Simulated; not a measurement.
Reactions of C7H8S (`CSc1ccccc1`).

Gas-phase electronic energies from the program, PBE0-D4/def2-TZVP geometries. CCSD(T)/CBS adds triple-zeta CCSD(T) − MP2 to the extrapolated MP2 energy (def2 sets, frozen cores). This one scheme is used for every species, atoms too. Functionals use def2-TZVPP. Open shells (•) are unrestricted, without spin–orbit coupling. Spin–orbit coupling would lower the free atoms: a little for C, S. def2 core potentials past Kr. For I outer-core shells are correlated without core-valence functions, so the limit isn't a true one: a few kJ/mol of doubt a bond, and 10 to 20 or more in all where bonds break to atoms. Each species was taken in one conformer, which may not be the lowest.

```csv
reaction,PBE-D4 (kJ/mol),B2PLYP (kJ/mol)
`CSc1ccccc1` + `CCS` → `CCSc1ccccc1` + CH₃SH,3,4
`CSc1ccccc1` → `[CH2]` (triplet) + `Sc1ccccc1`,443,424
`CSc1ccccc1` + `[CH3][AlH][I]` → `C[CH2][AlH][I]` + `Sc1ccccc1`,17,15
`CSc1ccccc1` → 7 C• + 8 H• + S•,7461,7145
`CSc1ccccc1` + `Sc1ccccc1` → `c1ccc(Sc2ccccc2)cc1` + CH₃SH,4,3
`CSc1ccccc1` + `N#CCCO` → `COCCC#N` + `Sc1ccccc1`,44,40
```

Problem. Give the CCSD(T)/CBS values in the same order. (Best estimate.)

Solution. Computed: 2, 434, 14, 7183, 0, 44 kJ/mol.

Largest T1 diagnostic: 0.012, for `N#CCCO`.

Wall-clock times of runs on species here: PBE0-D4/def2-TZVP vibrational analysis (6 runs), 1.9 s to 2.8 min each. They ran on 2 to 4 threads of various AMD EPYC and Intel Xeon processors (where recorded), plus one NVIDIA H100 GPU for one of the runs. Some shared hosts and GPUs; development build.
